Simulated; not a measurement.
All-electron atom: the sulfur ion S4+ in [Ne] 3s2.

Calculated with a radial shooting solver on a logarithmic mesh with Libxc functionals: scalar-relativistic Kohn-Sham, LDA (Slater exchange, VWN5 correlation), spin-polarised, spherical densities, finite nucleus; Fermi nuclear charge, rms radius 3.2611 fm.

Energy parts (hartree):
part                      energy
total                 -393.59714
kinetic                394.89093
electron-nucleus      -913.60507
Hartree                147.76735
exchange-correlation   -22.65035

Orbitals (lengths in bohr, moments of r in powers of bohr; <r^-3> diverges for s and p1/2; r(90%) holds 90 % of the orbital's charge):
| orbital | occ. | eigenvalue (hartree) | <r^-3> | r(90%) | <r> |
|---|---|---|---|---|---|
| 1s | 2 | -90.37793 | - | 0.174 | 0.09714 |
| 2s | 2 | -9.92906 | - | 0.750 | 0.4788 |
| 2p | 6 | -7.94491 | 82.25 | 0.733 | 0.4401 |
| 3s | 2 | -2.42775 | - | 2.16 | 1.464 |
| 3p | 0 | -1.97309 | 10.10 | 2.35 | 1.569 |
| 3d | 0 | -1.34376 | 0.6988 | 2.72 | 1.756 |
| 4s | 0 | -0.99795 | - | 4.48 | 3.142 |
| 4f | 0 | -0.57620 | 0.04787 | 5.45 | 3.692 |

The highest occupied level is 3s at -66.062 eV. The electron density at the nucleus is 2941 e/bohr^3 (large components only). The density falls to 0.001 e/bohr^3 at r = 2.80 bohr. Summed over all electrons, <r^2> = 6.909 bohr^2, which gives a Langevin (diamagnetic) susceptibility term of -5.47 x 10^-6 cm^3/mol.

Cost: the run behind this took 1.9 s of wall time on one thread (processor not recorded).
